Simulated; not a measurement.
Calculated with an electronic-structure code (gas phase, PBE0-D4/def2-TZVP geometries, no zero-point term in ΔE). CCSD(T)/CBS adds triple-zeta CCSD(T) − MP2 to the extrapolated MP2 energy (def2 sets, frozen cores). This one scheme is used for every species. Functionals use def2-TZVPP. B3LYP here is the variant with VWN-RPA as its local correlation; programs differ in this. HSE06 is defined as in plane-wave codes. Scalar relativity is left out up to krypton. One conformer a species, not always the lowest.

Consider the formal exchange of groups at a Zn–Si bond: `C[SiH2][Zn][NH2]` + `[AlH2][Cl]` → `[NH2][Zn][AlH][Cl]` + `C[SiH3]`.

Task: Is it downhill or uphill in electronic energy at CCSD(T)/CBS, and by how much? (Estimate.)

Result: The calculation gave: Downhill: ΔE = -18.1 kJ/mol.

Task: What do these levels give: PBE-D4, PBE0-D4, HSE06-D4, BHLYP-D4, CAM-B3LYP-D4, ωB97X-V, ωB97M-V, revPBE, B3LYP, CCSD/def2-SVP, HF/def2-QZVPP, MP2/CBS(def2)? (An estimate is asked.)

Result: Computed: PBE-D4 -18.2, PBE0-D4 -18.6, HSE06-D4 -18.7, BHLYP-D4 -21.7, CAM-B3LYP-D4 -19.2, ωB97X-V -17.9, ωB97M-V -17.8, revPBE -19.9, B3LYP -21.7, CCSD/def2-SVP -16.4, HF/def2-QZVPP -28.0, MP2/CBS(def2) -15.1 kJ/mol.

Largest T1 diagnostic among the species: 0.015.

In def2-TZVPP, CCSD(T) changes the Hartree–Fock value by +8.2 kJ/mol (the triples alone add +1.0 kJ/mol) and MP2 changes it by +11.3 kJ/mol. Leaving LDA and LC-ωPBE aside and taking each functional with its dispersion term where it has one, the values, not all of them listed here, spread over 11.3 kJ/mol, from BHLYP-D4 to B97M-V.

Wall-clock times of runs on species here (4 to 11 atoms): CCSD(T)/def2-SVP single point (2 runs), 0.2 to 0.35 s each on 4 threads; PBE0-D4/def2-TZVPP single point (4 runs), 0.5 to 7.5 s each on 2 to 4 threads; wB97X-V/def2-TZVPP single point (4 runs), 1.4 to 16 s each on 2 to 4 threads; PBE0-D4/def2-TZVP vibrational analysis (4 runs), 2.9 s to 4.9 min each on 2 to 4 threads. They ran on various Arm Neoverse and Intel Xeon processors. The hosts were shared, so the times are rough. The program was a development build.
